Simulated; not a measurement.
**A barrier at the coupled-cluster level**

Start structure (CH6O3Si, closed shell), relaxed at PBE0-D4/def2-TZVP:

```xyz
11
angstrom
Si -0.5380 -0.1931 0.7777
O 0.4598 -0.4561 -0.4914
C 1.3103 0.5263 -1.0386
H 0.2252 0.4072 1.8907
O -1.7401 0.8680 0.4801
O -1.1939 -1.6472 1.1300
H 0.7407 1.2692 -1.6056
H 1.8822 1.0456 -0.2610
H 2.0131 0.0350 -1.7134
H -2.4784 0.5626 -0.0501
H -0.6809 -2.4175 0.8814
```

The step: CH₆O₃Si ([CH3][O][SiH]([OH])[OH]) → SiH₂O₂ ([OH][Si][OH]) + CH₄O ([CH3][OH]); bonds formed: O2–H4; bonds broken: Si1–O2, Si1–H4. Computed with an electronic-structure code (basis: def2-TZVPP and def2-QZVPP); correlated methods freeze the cores. Extrapolation: Hartree–Fock as exp(−7.88 √X), correlation as X^−2.97. Energies below are by CCSD(T) at an estimated basis limit (MP2 extrapolated from triple and quadruple zeta, plus CCSD(T) − MP2 in triple zeta).

(1) What are the electronic barrier and the energy of the step, from the start structure to the end structure? (Judge from chemistry; the value comes from the calculation.)

T1 diagnostic: at most 0.015.

## Answers

(1) The calculation gives: Barrier 80.50 kcal/mol; step energy 54.25 kcal/mol (uphill); reverse barrier, their difference, 26.25 kcal/mol. Barrier and step energy count from the start structure, the reverse barrier from the end structure.

The saddle point: One imaginary mode of 1478i cm⁻¹.
```csv
pair,start (Å),saddle (Å),end (Å)
O2–H4,2.54,1.26,0.96
Si1–O2,1.64,1.85,2.26
Si1–H4,1.48,1.65,2.69
```

Zero-point energy (harmonic, PBE0-D4): ZPE is 50.35 kcal/mol at the start and 47.92 kcal/mol at the saddle, so the barrier goes from 80.50 to 78.07 kcal/mol.

Losses and insertions of silylenes and their heavier kin drive the gas-phase chemistry of silicon and germanium vapour deposition.

Labels in which every atom is bracketed show which atoms are joined, not bond orders.

For scale, one of the runs: CCSD(T)/def2-TZVPP, 250 basis functions, launched by `dft run in.yaml --threads 8 --pin off --events-out ev --progress --plain --max-ram 19148MiB`. Time: 21 s of wall clock on 8 CPU threads of an Intel Xeon 6975P-C; the host was shared. Peak host memory: 6.3 GiB.
